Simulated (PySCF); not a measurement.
Isomers of C2H10O2SSi2. Theory: TDDFT CAM-B3LYP/def2-SVPD, vertical, gas phase, core orbitals frozen in the response in PySCF. Geometries: GFN2-xTB; one conformer of each isolated species. Triplets are in the Tamm–Dancoff approximation. 'Strongest' means the level of largest summed f among the lowest 8 singlets; it needn't be the same kind of state in each.

Question: Rank by computed LUMO energy, lowest first.
A. `CO[SiH2][Si@H](O)SC`
B. `CO[SiH2]S[SiH2]OC`
C. `CS[Si@@H](C)O[SiH2]O`
D. `CS[SiH2]C[SiH](O)O`

Answer: A (0.12 eV), B (0.61 eV), D (0.79 eV), C (0.92 eV).

| SMILES | LUMO (eV) | α (au) | gap (eV) | strongest (eV) | f (S1) | S1 mainly |
| --- | --- | --- | --- | --- | --- | --- |
| CO[SiH2][Si@H](O)SC | 0.12 | 106.7 | 8.00 | 6.18 | 0.012 | H→L (86%) |
| CO[SiH2]S[SiH2]OC | 0.61 | 103.2 | 9.00 | 7.65 | 0.008 | H→L (84%) |
| CS[SiH2]C[SiH](O)O | 0.79 | 103.2 | 9.01 | 7.44 | 0.002 | H→L (84%) |
| CS[Si@@H](C)O[SiH2]O | 0.92 | 100.0 | 9.22 | 6.42 | 0.001 | H→L+1 (74%) |

H and L stand for HOMO and LUMO.

Timing: 4 timed runs behind this (TDDFT CAM-B3LYP/def2-SVPD; inputs of 17 atoms) took 57 s to 2.8 min of wall time each, on one thread of various Arm Neoverse and Intel Xeon processors. The hosts were shared, so the times are rough.
